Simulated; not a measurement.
CH₆OSi₂, SMILES `[SiH3][SiH]1CO1`. Total charge 0; spin multiplicity 1.

```xyz
10

Si   -1.783   -0.096   -0.282
Si    0.314    0.455    0.569
C     1.844   -0.133   -0.208
O     1.314   -0.828    0.963
H    -2.688   -0.552    0.805
H    -2.382    1.100   -0.932
H    -1.623   -1.180   -1.285
H     0.373    1.613    1.497
H     1.836   -0.740   -1.110
H     2.795    0.362   -0.018
```

(1) What are the harmonic wavenumbers in cm⁻¹ at PBE0-D4/def2-TZVP (finite differences of forces, unscaled)? (Estimate.)

(2) Is this a minimum?

(3) Give the ideal-gas thermochemistry at 298.15 K and 1 bar (rigid rotor, harmonic oscillator; point group C1, symmetry number 1).

Answers

(1) The calculation gave: 89, 144, 164, 407, 488, 515, 599, 704, 741, 758, 822, 880, 931, 936, 1037, 1121, 1124, 1466, 2215, 2225, 2229, 2240, 3093, 3176.

(2) Yes, all 24 modes are real.

(3) Zero-point energy 168.1 kJ/mol; H(298) − E = 187.3 kJ/mol; entropy 329.4 J/(mol·K), of which translation 165.0, rotation 109.0, vibration 55.3; G(298) − E = 89.1 kJ/mol. Modes under 100 cm⁻¹ are hindered rotations or soft bends, so the harmonic entropy is rough.

Wall-clock times of runs on this molecule (10 atoms): PBE0-D4/def2-TZVP relaxation, 40 s; PBE0-D4/def2-TZVP vibrational analysis, 2.9 min. They ran on 2 threads of Arm Neoverse V1. The hosts were shared, and the program was a development build.
